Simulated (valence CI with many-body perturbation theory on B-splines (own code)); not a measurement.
The numbers below are computed, except where a source is named.
**Run record, Ac¹⁷⁺**

The program does CI of the valence electrons with many-body perturbation theory for a frozen closed Dirac-Fock core.

Command, and the settings that its task file holds:

```sh
python run_cv.py task.json out
```

```
atom Ac  Z=89  mass_number=227  rms_radius_fm=5.6697
core [Xe] 4f14 5d1
valence 5d4
avg = 1
basis = S
breit = 1
cap = 10000
capref = 1200
cscale = 1
de = 0.0
dress = 0
eps = 2e-08
extrap = 1
h = 0.27
hh = 1
l2 = 3
lcore = 6
maxit = 60
n2 = 5
natural = 1
nlev = 20
nno = [3, 3, 3, 3, 1]
nroot = 26
nsp = [3, 3, 2, 2, 0]
pt2 = 1
qed = 1
rpa = 1
s1 = 1
s2 = 1
s3 = 1
screen = 1
tol = 2e-05
whole = 1
```

**Question.** What became of the run, and why?

**Answer.** It gave no result: the perturbation theory needs a core of closed shells. The program said: "the core must hold closed shells only".
